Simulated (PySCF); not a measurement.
Fill in the blanks.

Compound: WCpMe(CO)3, C9H8O3W (singlet state).
Bonds: W1–C2, W1–C3, W1–C4, W1–C5, W1–C6, W1–C12, W1–C16, W1–C18, W1–C20, C2–C3, C2–C6, C3–C4, C4–C5, C5–C6, C16–O17, C18–O19, C20–O21. Hydrogens: H7 on C2; H8 on C3; H9 on C4; H10 on C5; H11 on C6; H13, H14, H15 on C12.

| property | level | value |
| --- | --- | --- |
| rotational constants A, B, C | PBE0-D3(BJ)/def2-SVP | ? |
| dipole moment | B3LYP/def2-SVPD | ? |
| HOMO energy | B3LYP/def2-SVPD | ? |
| LUMO energy | B3LYP/def2-SVPD | -1.67 eV |
| lowest singlet excitation | TDDFT B3LYP/def2-SVPD | ? |
| strongest line among the 10 lowest singlet transitions | TDDFT B3LYP/def2-SVPD | S8 at 4.91 eV (252 nm, f = 0.054) |
| lowest triplet excitation (Tamm–Dancoff) | TDA B3LYP/def2-SVPD | ? |
| static isotropic polarisability | B3LYP/def2-SVPD | ? |
| 13C chemical shifts (computed TMS as zero) by class | GIAO KT2/pcSseg-1 (def2-TZVP on W) | ? |
| 1H chemical shifts (computed TMS as zero) by class | GIAO KT2/pcSseg-1 (def2-TZVP on W) | 5.04 (H7/H8/H9/H10/H11), 0.15 (H13/H14/H15) ppm |

Electronic properties: PySCF, gas phase, density fitting. Atoms past krypton carry effective core potentials; spin–orbit coupling is left out. Atoms bound to W lack the heavy atom's spin–orbit term in their shielding, so their NMR values are less reliable. NMR classes are plain means over equivalent atoms (diastereotopic ones count apart unless rotation or inversion swaps them), as if these changed places fast; in this geometry the members of some classes differ.

What is the static isotropic polarisability?

152.2 au.

The rotational constants A, B, C?

0.827, 0.658, 0.636 GHz.

What is the lowest triplet excitation (Tamm–Dancoff)?

3.08 eV.

What is the dipole moment?

4.47 D.

Give the 13C chemical shifts (computed TMS as zero) by class.

231.5 (C18), 215.9 (C16/C20), 88.4 (C2/C3/C4/C5/C6), -11.9 (C12) ppm.

What is the HOMO energy?

-6.19 eV.

The lowest singlet excitation?

3.36 eV (369 nm, f = 0.000).

The dipole equals about 14.9 × 10⁻³⁰ C·m (1 D = 3.33564 × 10⁻³⁰ C·m). The rotational constants make it an asymmetric top with κ = (2B − A − C)/(A − C) = -0.8, nearer the prolate limit (−1). The largest Löwdin shares of the LUMO are 0.23 on C18, 0.16 on O19, 0.13 on W1 and 0.12 on C12.

For the geometry optimisation (PBE0-D3(BJ)/def2-SVP), hardware: 2 threads, Intel Xeon Platinum 8488C (x86_64), shared host with 96 logical CPUs at a one-minute load of 32. Cost: 7.3 min wall, 17 min CPU, 1.5 GiB resident at most.
